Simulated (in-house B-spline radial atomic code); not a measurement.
Two electrons outside the [Xe] 4f14 5d10 core: Th¹⁰⁺

Computed with an all-electron radial atomic-structure program (B-spline basis): configuration interaction (CI) of the two valence electrons in the field of the frozen Dirac-Fock core, alone and with many-body perturbation theory for the core (screened one- and two-electron correlation potentials), Breit and QED terms; no-pair Dirac Hamiltonian, finite nucleus. Labels give the configuration (outer n counted up each series) and the leading LS term, or the jj pair where no LS term holds 70 %.

Excitation energies (eV):

| level | purity of the LS term | CI alone | CI + MBPT + Breit + QED | Landé g of the LS mixture |
| --- | --- | --- | --- | --- |
| 6s2 1S0 | 0.999 | 0 | 0 | - |
| 6s6p 3P°0 | 1.0 | 16.651 | 17.544 | - |
| 6s6p 3P°1 | 0.814 | 18.271 | 18.904 | 1.41 |
| 6s6p 3P°2 | 1.0 | 28.128 | 29.204 | 1.50 |
| 6s6p 1P°1 | 0.811 | 32.596 | 32.55 | 1.09 |
| 5f6s 3F°2 | 1.0 | 38.013 | 37.652 | 0.67 |
| 5f6s 3F°3 | 0.947 | 38.208 | 37.885 | 1.08 |
| 5f6s 3F°4 | 1.0 | 38.658 | 38.413 | 1.25 |
| 5f6s 1F°3 | 0.947 | 39.748 | 39.62 | 1.00 |
| 6p2 3P0 | 0.74 | ? | ? | ? |
| 6p2 3P1 | 0.985 | 49.671 | 50.242 | 1.50 |
| 6p2 (1/2,3/2)2 | 0.654 (1D) | ? | ? | ? |

(1) Where does 6p2 (1/2,3/2)2 lie?

(2) Where does 6p2 3P0 lie?

(3) What is the first ionisation energy?

Some electric-dipole lines (reduced elements in atomic units, length form; vacuum wavelengths from the computed energies):

```
    upper      lower  D bare (size)  D with core polarisation (size)  λ (nm)  A (s⁻¹)
6s6p 3P°1    6s2 1S0          0.818                            0.662  65.587    1e+09
6s6p 1P°1    6s2 1S0           1.76                             1.45   38.09  2.6e+10
  6p2 3P1  6s6p 3P°0           1.17                            0.965  37.918  1.2e+10
  6p2 3P1  6s6p 3P°1          0.905                            0.744  39.563    6e+09
```

Weak lines are less accurate than strong ones.

Answers

(1) 49.677 eV in CI alone and 50.562 eV with all corrections; g = 1.17.

(2) 40.032 eV in CI alone and 40.223 eV with all corrections.

(3) 167.48 eV to the 6s1/2 state of the next ion (165.2 eV from CI alone). NIST lists 165 ± 2.4 eV (tabulated theory).

Timing: the run behind this took 2.5 min on one thread (processor not recorded).
